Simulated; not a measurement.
Reactions of BH$_{4}$NZn (`[BH2][Zn][NH2]`).

Isolated molecules relaxed with PBE0-D4/def2-TZVP; ΔE leaves out vibrations. CBS: MP2 limit from def2 TZ/QZ plus the TZ coupled-cluster correction, frozen cores. This one scheme is used for every species, atoms too. Functionals use def2-TZVPP. No spin–orbit coupling; open shells (•) take unrestricted orbitals. Spin–orbit coupling would lower the free atoms: a little for B. Scalar relativity is left out up to krypton. Each species was taken in one conformer, which may not be the lowest.

| reaction | CCSD(T)/CBS(def2) (kcal/mol) |
| --- | --- |
| `[BH2][Zn][NH2]` + `C=CN[SiH3]` → `BN([SiH3])C=C` + `[NH2][ZnH]` | -36.9 |
| `[BH2][Zn][NH2]` + `[SiH3]S` → `[BH2][Zn][S][SiH3]` + NH₃ | -23.0 |
| `[BH2][Zn][NH2]` + SiH₄ → `[BH2][Zn][SiH3]` + NH₃ | ? |
| `[BH2][Zn][NH2]` + CH₃SH → `C[S][Zn][NH2]` + BH₃ | -22.9 |
| `[BH2][Zn][NH2]` + H₂ → `[NH2][ZnH]` + BH₃ | -7.1 |
| `[BH2][Zn][NH2]` + `BB(C)F` → `BCB(B)F` + `[NH2][ZnH]` | -7.7 |
| `[BH2][Zn][NH2]` + `C=N` → `BN=C` + `[NH2][ZnH]` | -31.9 |
| `[BH2][Zn][NH2]` + `OCF` → `BOCF` + `[NH2][ZnH]` | ? |
| `[BH2][Zn][NH2]` + H₂S → `[NH2][Zn][SH]` + BH₃ | ? |
| `[BH2][Zn][NH2]` → B• + 4 H• + N• + Zn (atom) | 458.5 |

Q: Fill in the missing values. (An estimate is asked.)

A: Computed: `[BH2][Zn][NH2]` + SiH₄ → `[BH2][Zn][SiH3]` + NH₃: +1.7 kcal/mol; `[BH2][Zn][NH2]` + `OCF` → `BOCF` + `[NH2][ZnH]`: -36.2 kcal/mol; `[BH2][Zn][NH2]` + H₂S → `[NH2][Zn][SH]` + BH₃: -26.1 kcal/mol.

Largest T1 diagnostic: 0.017, for Zn (atom).

Wall times of runs on species here (2 to 13 atoms): PBE0-D4/def2-TZVPP single point (21 runs), 0.05 to 4 s each on 2 to 4 threads, plus one NVIDIA H100 GPU for one of the runs; PBE0-D4/def2-TZVP vibrational analysis (21 runs), 0.15 s to 3.6 min each on 2 to 4 threads, plus one NVIDIA H100 GPU for 2 of the runs. They ran on various AMD EPYC, Arm Neoverse and Intel Xeon processors (where recorded). Some hosts and some GPUs were shared, and the program was a development build.
